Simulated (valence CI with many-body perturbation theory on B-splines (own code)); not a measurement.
Values are calculated unless marked as measured or tabulated.
# Og87+ in three bases

Level of theory: configuration interaction combined with many-body perturbation theory (CI+MBPT): three valence electrons over a frozen Dirac-Fock core [Ar] 3d10, radial functions for each j: 9 s, 9 p, 8 d, 6 f, 3 g, 1 h, with the one-electron correlation potential Σ1 (screened to all orders), the two-electron term Σ2, the three-electron term Σ3, Breit, model QED; selected single and double excitations, second order for the rest, scaled by the run's own slope (own B-spline code, finite nucleus).

No measured spectrum was set against this ion. As an estimate, large intervals hold to a few tenths of a per cent, small ones and those within an open d or f shell to about a per cent. The start configuration was taken from a lighter ion of the sequence.

The reference run has the lowest level (4s^2 4p1/2) J=1/2 and an ionisation energy of 9137.27 eV. Its largest variational space holds 8466 state functions.

Levels are named by their leading jj configuration (3d3/2^4 stands for four electrons in 3d with j = 3/2), which in mixed levels can hold well under half, so a name can repeat and another be missing. Letters in brackets count levels of one name in rising energy.

Changed runs:
A. basis 6 s, 6 p, 5 d, 3 f, 1 g
B. basis 5 s, 5 p, 4 d, 2 f

Excitation energies of the reference run in cm⁻¹, and shifts in cm⁻¹:

| Level | Reference | A | B |
| --- | --- | --- | --- |
| (4s 4p1/2^2) J=1/2 | 1794050 | +29 | +138 |
| (4s^2 4p3/2) J=3/2 | 10731500 | -77 | -338 |
| (4s 4p1/2 4p3/2) J=3/2 [a] | 12291500 | -212 | -906 |
| (4s 4p1/2 4p3/2) J=5/2 | 12432600 | -16 | -268 |
| (4s 4p1/2 4p3/2) J=3/2 [b] | 12596800 | +26 | +5.5 |
| (4s 4p1/2 4p3/2) J=1/2 | 12622100 | +17 | +14 |
| (4s^2 4d3/2) J=3/2 | 13419000 | +22 | +550 |
| (4p1/2^2 4p3/2) J=3/2 | 14389900 | -36 | -193 |
| (4s 4p1/2 4d3/2) J=3/2 [a] | 14843400 | -248 | -702 |
| (4s 4p1/2 4d3/2) J=5/2 | 14986300 | -57 | +5.6 |
| (4s 4p1/2 4d3/2) J=1/2 | 15186400 | +32 | +657 |
| (4s^2 4d5/2) J=5/2 | 15196700 | -55 | +246 |
| Ionisation energy (eV) | 9137.27 | -0.048 | -0.15 |

Cost: 3 timed runs behind this took 13 to 23 s of wall time each, on one thread of Intel Xeon 6975P-C (Granite Rapids). The hosts were shared, so the times are rough.
